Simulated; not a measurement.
All values below come from CAM-B3LYP/cc-pVTZ // B3LYP-D3(BJ)/def2-TZVP run with an electronic-structure code.

Input:
```yaml
crystal:
  periodic: [false, false, false]
  atoms:
    - { symbol: O, position_ang: [-1.029192, -0.637452, -0.323021] }
    - { symbol: C, position_ang: [0.000185, -0.000076, -0.005304] }
    - { symbol: O, position_ang: [1.049009, -0.477392, 0.483526] }
    - { symbol: H, position_ang: [-0.020002, 1.114919, -0.174564] }
basis:
  gaussian: { orbitals: cc-pVTZ }
hamiltonian:
  xc: cam_b3lyp
total_charge: 1
magnetization:
  spin_polarized: true
  initial_magnetization: 2
```

Output:

```
Functional definition: CAM-B3LYP
558 factors; their error is unknown
114 factors; integrals over basis functions are off by at most 1.2e-5 eV
mean field evaluation 1: about -5128.8748 eV, gradient 3.7e1 eV
mean field evaluation 2: about -5128.2760 eV, gradient 4.1e1 eV
mean field evaluation 4: about -5133.5411 eV, gradient 1.5e0 eV
mean field evaluation 8: about -5133.5613 eV, gradient 3.7e-2 eV
mean field evaluation 16: about -5133.5614 eV, gradient 9.0e-4 eV
mean field evaluation 32: about -5132.7820 eV, gradient 4.9e0 eV
mean field -5133.56135961 eV, -188.6549003128 hartree, gradient 2.7e-5 eV, S^2 2.009742; 3 other end points of the search recorded, 0 dependent functions left out
reference -5133.56143271 eV, -188.6549029991 hartree; 12, 10 occupied and 92, 94 virtual orbitals, 558 factors
Total energy: -5133.56143271 eV, -188.6549029991 hartree
```
